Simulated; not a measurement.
Energy profile

The step: CH₇BFNSi ([CH3][NH][B]([F])[SiH3]) → CH₅BFNSi ([CH3][N]1[SiH2][B]1[F]) + H₂; bonds formed: Si2–N3, H5–H7; bonds broken: Si2–H7, N3–H5 (atoms numbered as in the saddle structure below).

| atom | x (Å) | y (Å) | z (Å) |
| --- | --- | --- | --- |
| B1 | 0.3731 | -0.0111 | 1.2387 |
| Si2 | 1.2470 | 1.2923 | 0.0625 |
| N3 | -0.2256 | -0.4150 | 0.0877 |
| C4 | -1.1212 | -1.5150 | -0.1774 |
| H5 | -0.2147 | 1.0636 | -0.9303 |
| F6 | 0.3606 | -0.4138 | 2.5131 |
| H7 | 0.0124 | 1.8234 | -1.1768 |
| H8 | 1.4365 | 2.7826 | 0.1221 |
| H9 | 2.2341 | 0.8396 | -0.9484 |
| H10 | -2.0434 | -1.1601 | -0.6505 |
| H11 | -0.6591 | -2.2256 | -0.8710 |
| H12 | -1.4000 | -2.0608 | 0.7301 |

Electronic energies by CCSD(T) at an estimated basis limit (MP2 extrapolated from triple and quadruple zeta, plus CCSD(T) − MP2 in triple zeta), on PBE0-D4/def2-TZVP structures; CH7BFNSi, closed shell; no counterpoise correction. Computed with an electronic-structure code (basis: def2-TZVPP and def2-QZVPP); correlated methods freeze the cores. Extrapolation: Hartree–Fock as exp(−7.88 √X), correlation as X^−2.97.

Task: Give the profile in kcal/mol, counted from the start structure. (An estimate is asked for; the value comes from the calculation.)

Result: Computed:
```tsv
point	kcal/mol
start structure	0.00
saddle	82.32
end structure	39.42
separated: CH5BFNSi (linked as [CH3][N]1[SiH2][B]1[F]; B1, Si2, N3, C4, F6, H8, H9, H10, H11, H12; singlet) + H2 (H5, H7; singlet)	39.98
```

The T1 diagnostic stays at or below 0.015.

For scale, one of the runs: CCSD(T)/def2-TZVPP, 264 basis functions, launched by `dft run in.yaml --threads 8 --pin off --events-out ev --progress --plain --max-ram 19148MiB`. Hardware: 8 CPU threads of an Intel Xeon Platinum 8259CL, shared host. Wall time 96 s; peak host memory 6.6 GiB.
